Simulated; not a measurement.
All-electron atom: Lu55+ in [Ne] 3s2 3p4. Calculated with a radial shooting solver on a logarithmic mesh with Libxc functionals: scalar-relativistic Kohn-Sham, r2SCAN, spin-polarised, spherical densities, finite nucleus; open shells are filled with parallel spins first (spin-orbit coupling, left out, can overturn this in heavy ions); meta-GGA in the generalised Kohn-Sham scheme; Fermi nuclear charge, rms radius 5.37 fm.

Normalised radial functions P(r) = r R(r), r in bohr:

r          2s down   2p up
0.0007065   0.4591  0.0089
0.0008769   0.5452  0.0128
0.001088    0.6451  0.0184
0.001351    0.7602  0.0264
0.001676    0.8910  0.0379
0.002081    1.0374  0.0545
0.002582    1.1979  0.0784
0.003205    1.3685  0.1124
0.003977    1.5424  0.1609
0.004936    1.7079  0.2295
0.006127    1.8476  0.3255
0.007543    1.9352  0.4525
0.009362    1.9463  0.6311
0.01162     1.8377  0.8688
0.01442     1.5674  1.1761
0.0179      1.0984  1.5584
0.02221     0.4116  2.0100
0.02757    -0.4761  2.5067
0.03421    -1.4912  2.9972
0.04246    -2.4930  3.4014
0.0527     -3.2875  3.6182
0.06541    -3.6755  3.5530
0.08118    -3.5354  3.1610
0.1007     -2.9042  2.4899
0.125      -1.9966  1.6880
0.1552     -1.1146  0.9531
0.1926     -0.4863  0.4297
0.239      -0.1570  0.1460
0.2967     -0.0350  0.0350
0.3682     -0.0050  0.0055
0.457      -0.0004  0.0005
0.5672     0.0000  0.0000

2s down: eigenvalue -14745.9 eV, 1 radial node at r = 0.0247 bohr, <r> = 0.0809 bohr, 90 % of the charge inside 0.125 bohr. 2p up: eigenvalue -13480.3 eV, 0 radial nodes, <r> = 0.0720 bohr, 90 % of the charge inside 0.117 bohr.

Run time: the calculation behind this needed 0.11 s of wall time on one thread of Arm Neoverse V2. The host was shared, so the time is rough.
